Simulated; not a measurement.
Question: These are the eigenvalues of the occupied orbitals of an atom or ion with whole-number occupations (eV). Method: scalar-relativistic Kohn-Sham, LDA (Slater exchange, Perdew-Wang correlation), spin-polarised, spherical densities, finite nucleus; Fermi nuclear charge, rms radius of each element as measured or else 0.836 A^(1/3) + 0.57 fm; computed with a radial shooting solver on a logarithmic mesh with Libxc functionals.

orbital  eigenvalue
1s down   -135396.1
1s up     -135396.0
2s up     -25958.26
2s down   -25958.17
2p up     -21071.54
2p down   -21071.45
3s up     -6691.483
3s down   -6690.648
3p up     -5354.600
3p down   -5353.727
3d up     -4301.786
3d down   -4301.058
4s up     -1771.291
4s down   -1770.651
4p up     -1335.489
4p down   -1334.890
4d up     -935.0756
4d down   -934.4129
4f up     -524.8340
4f down   -523.9326
5s up     -411.3501
5s down   -408.6673
5p up     -272.0540
5p down   -268.7829
5d up     -136.0472
5d down   -132.3290
6s up      -62.7383
6s down    -59.0890
6p up      -28.9540
6p down    -25.7500
5f up      -11.8180
5f down     -7.9805
6d up       -2.4731

Which element is it, and in what charge state? The configuration may be excited. Open shells, if any, are filled with parallel spins first.

Answer: Z = 98, californium, charge 0: Cf in [Rn] 5f8 6d4. The list shows which subshells hold electrons but not how many an open one holds; the 1s level, -4975.7 hartree, gives Z - s = 99.8 by -(Z - s)^2/2, which with screening and relativity narrows Z to a few neighbours, and the depths of the outer levels then fix element, charge and occupations together.

Time and hardware: the calculation behind this took 0.35 s (wall time) on one thread (processor not recorded).
